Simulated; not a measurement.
Values are calculated unless marked as measured or tabulated.
Am LIX, 37 electrons, occupied as [Kr] 4d1. Level of theory: Dirac Kohn-Sham, PBE, spin-unpolarised, spherical densities, finite nucleus; open shells fill j = l - 1/2 first; Fermi nuclear charge, rms radius 5.9048 fm (a radial shooting solver on a logarithmic mesh with Libxc functionals).

Radial electron density D(r) = 4 pi r^2 rho(r):

```
   r/bohr * D(r) (the largest magnitude, 183, reaches the edge; | marks zero)
0.0009576 |       *
  0.00108 |        *
 0.001217 |         *
 0.001373 |           *
 0.001547 |             *
 0.001731 |               *
 0.001952 |                 *
   0.0022 |                    *
 0.002481 |                      *
 0.002797 |                         *
 0.003154 |                            *
 0.003528 |                               *
 0.003977 |                                 *
 0.004485 |                                    *
 0.005056 |                                       *
 0.005701 |                                         *
 0.006428 |                                           *
 0.007247 |                                            *
 0.008106 |                                            *
  0.00914 |                                            *
  0.01031 |                                           *
  0.01162 |                                          *
   0.0131 |                                         *
  0.01477 |                                       *
  0.01652 |                                       *
  0.01863 |                                       *
    0.021 |                                        *
  0.02368 |                                           *
   0.0267 |                                              *
   0.0301 |                                                  *
  0.03367 |                                                    *
  0.03796 |                                                      *
   0.0428 |                                                      *
  0.04826 |                                                   *
  0.05441 |                                               *
  0.06135 |                                           *
  0.06862 |                                         *
  0.07737 |                                         *
  0.08724 |                                            *
  0.09836 |                                               *
   0.1109 |                                                 *
    0.125 |                                                *
    0.141 |                                         *
   0.1577 |                                 *
   0.1778 |                         *
   0.2005 |                   *
    0.226 |                *
   0.2548 |               *
   0.2873 |              *
   0.3214 |           *
   0.3624 |       *
   0.4086 |    *
   0.4606 | *
   0.5194 |*
   0.5856 *
    0.655 *
   0.7385 *
   0.8327 *
   0.9388 *
```

D(r) has 3 maxima, at r = 0.00830, 0.0392, 0.112 bohr, and minima at 0.0172, 0.0720 bohr, inside which lie 2.08, 10.82 electrons.

Run time: the run behind this took 0.09 s (wall time) on one thread (processor not recorded).
